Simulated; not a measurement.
Values are calculated unless marked as measured or tabulated.
Ionisation ladder of cerium, from Ce I to Ce XXII. Each ion is in the ground configuration listed by NIST, and IE = E(next ion) - E(this ion). Code: a radial shooting solver on a logarithmic mesh with Libxc functionals. Model: Dirac Kohn-Sham, exchange-only PBE, spin-unpolarised, spherical densities, finite nucleus; open shells fill j = l - 1/2 first; Fermi nuclear charge, rms radius 4.8771 fm.

species       configuration  E (hartree)  IE, Delta-SCF (eV)  <r> HOMO (bohr)  IE, NIST (eV)       kind  error (eV)
Ce I       [Xe] 4f1 5d1 6s2   -8861.6399               5.869             3.00          5.539       exp.      +0.330
Ce II          [Xe] 4f1 5d2   -8861.4242               9.323             2.94          10.96  semi-emp.      -1.633
Ce III             [Xe] 4f2   -8861.0816              19.357             1.24         20.197  semi-emp.      -0.840
Ce IV              [Xe] 4f1   -8860.3703              36.472             1.06          36.91  semi-emp.      -0.434
Ce V                   [Xe]   -8859.0300              64.238             1.67           65.6  semi-emp.      -1.312
Ce VI     [Kr] 4d10 5s2 5p5   -8856.6693              77.575             1.63             78  semi-emp.      -0.025
Ce VII    [Kr] 4d10 5s2 5p4   -8853.8185              91.367             1.59             91     theory      +0.367
Ce VIII   [Kr] 4d10 5s2 5p3   -8850.4608              105.58             1.56            106     theory        -0.4
Ce IX     [Kr] 4d10 5s2 5p2   -8846.5809              124.50             1.47            125     theory        -0.5
Ce X      [Kr] 4d10 5s2 5p1   -8842.0057              139.94             1.45            140     theory        -0.1
Ce XI         [Kr] 4d10 5s2   -8836.8629              175.48             1.34            172     theory        +3.5
Ce XII        [Kr] 4d10 5s1   -8830.4143              192.68             1.32          192.2  semi-emp.        +0.4
Ce XIII           [Kr] 4d10   -8823.3335              310.47            0.720            312     theory        -1.5
Ce XIV             [Kr] 4d9   -8811.9240              340.84            0.709            340     theory        +0.8
Ce XV              [Kr] 4d8   -8799.3984              371.93            0.698            371     theory        +0.9
Ce XVI             [Kr] 4d7   -8785.7301              403.73            0.688            403     theory        +0.7
Ce XVII            [Kr] 4d6   -8770.8935              436.20            0.678            435     theory        +1.2
Ce XVIII           [Kr] 4d5   -8754.8635              469.34            0.669            472     theory        -2.7
Ce XIX             [Kr] 4d4   -8737.6156              507.64            0.654            509     theory        -1.4
Ce XX              [Kr] 4d3   -8718.9603              542.35            0.645            543     theory        -0.6
Ce XXI             [Kr] 4d2   -8699.0292              577.70            0.637            579     theory        -1.3
Ce XXII            [Kr] 4d1   -8677.7993              613.65            0.628            613     theory        +0.6

Reference values: NIST Atomic Spectra Database (exp. = measured, semi-emp. = semi-empirical, theory = theoretical value adopted there). Errors are taken from the NIST values before rounding. The ionisation energy per charge of the ion left behind rises most, in proportion, at Ce XIII ([Kr] 4d10), from 16.057 to 23.882 eV. Against the entries that are not theoretical the mean signed error is -2.3 % and the largest -14.9 %. Spin polarisation and multiplet splitting are left out, so open shells lie too high by an amount that depends on their filling.

Beside tabulated values, note that spin-unpolarised runs miss the spin-polarisation part of the exchange energy of open shells.

Cost: 23 timed runs behind this took 0.1 to 0.17 s of wall time each (median 0.11 s), on one thread (processor not recorded).
